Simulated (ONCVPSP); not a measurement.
# Pseudopotential generation for Dy (Z = 66): ONCV, LDA (Perdew-Zunger), scalar-relativistic.

ONCVPSP 4.0.1 input, shortened (lines: element, Z, core and valence counts, functional; n l f; lmax; l rc ep ncon nbas qcut; lloc lpopt rc5 dvloc0; l nproj debl; icmod fcfact rcfact), LDA (Perdew-Zunger), scalar-relativistic:

```
  Dy 66.00   10    3        3      upf
    1    0    2.00
    2    0    2.00
    2    1    6.00
    3    0    2.00
    3    1    6.00
    3    2   10.00
    4    0    2.00
    4    1    6.00
    4    2   10.00
    5    0    2.00
    4    3   10.00
    5    1    6.00
    6    0    2.00
    3
    0    2.50    0.00    3    7    2.60
    1    1.40    0.00    4    7    5.90
    2    2.65    0.28    5    9    3.80
    3    1.00    0.00    4    9   13.90
    4    5    0.70    0.00
    0    2    3.90
    1    2    3.40
    2    1    3.00
    3    2    2.60
    0    0.00    0.00
```

All-electron outer shells of the reference configuration (LDA (Perdew-Zunger), scalar-relativistic, ld1.x):

```csv
shell,level (eV),outermost node (bohr),outermost maximum (bohr)
5p,-25.47,0.67,1.33
6s,-3.90,1.57,3.40
4f,-3.32,–,0.54
```

Q: Does this generation succeed?

A: No. ONCVPSP 4.0.1 stopped with "sratom123: lschfb convergence ERROR n,l,iter= 4 3 4": the all-electron bound-state solver failed for one shell.

Cost: the ONCVPSP run behind this lasted 0.07 s of wall time on one thread (processor not recorded).
